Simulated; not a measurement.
CH₈AlBSi, SMILES `C[BH][AlH][SiH3]`. Total charge 0; spin multiplicity 1. The geometry is a stationary point of PBE0-D4/def2-TZVP. It is one conformer, not always the lowest.

```xyz
12

C     0.347   -2.368    0.212
B     1.004   -1.061   -0.324
Al    0.002    0.659   -1.064
Si   -0.831    2.430    0.439
H     0.355   -2.224    1.308
H    -0.689   -2.561   -0.069
H     0.949   -3.266    0.043
H     2.205   -1.003   -0.219
H    -0.241    0.891   -2.625
H    -0.487    2.204    1.872
H    -2.320    2.526    0.362
H    -0.294    3.772    0.065
```

Q: What is the dipole moment at B3LYP/def2-TZVPP? (An estimate is asked.)

A: the program gave: 1.48 D, with components (0.30, -1.44, 0.21) D in this frame, pointing from negative to positive charge.

Q: And with PBE, r2SCAN, ωB97M-V? (Estimate.)

A: the program gave: PBE 1.48 D, r2SCAN 1.47 D, ωB97M-V 1.55 D.

Q: Give the Mulliken charges with B3LYP, r2SCAN, ωB97M-V in def2-TZVPP. (An estimate is asked.)

A: Computed: 
| atom | B3LYP | r2SCAN | ωB97M-V |
| --- | --- | --- | --- |
| C1 | -0.29 | -0.20 | -0.33 |
| B2 | 0.01 | 0.00 | -0.10 |
| Al3 | 0.26 | 0.37 | 0.28 |
| Si4 | 0.03 | 0.01 | -0.08 |
| H5 | 0.09 | 0.07 | 0.11 |
| H6 | 0.09 | 0.06 | 0.11 |
| H7 | 0.11 | 0.07 | 0.12 |
| H8 | 0.03 | -0.01 | 0.08 |
| H9 | -0.14 | -0.16 | -0.11 |
| H10 | -0.06 | -0.07 | -0.03 |
| H11 | -0.07 | -0.07 | -0.03 |
| H12 | -0.06 | -0.07 | -0.03 |

B3LYP here is the variant with VWN-RPA as its local correlation; programs differ in this.

Wall-clock times of runs on this molecule (12 atoms): PBE0-D4/def2-TZVPP single point, 13 s; B97M-V/def2-TZVPP single point, 32 s; wB97M-V/def2-TZVPP single point, 59 s; PBE0-D4/def2-TZVP relaxation, 5.3 min; PBE0-D4/def2-TZVP vibrational analysis, 9.1 min. They ran on 2 threads of AMD EPYC 7571. The hosts were shared with other jobs. The program was a development build.
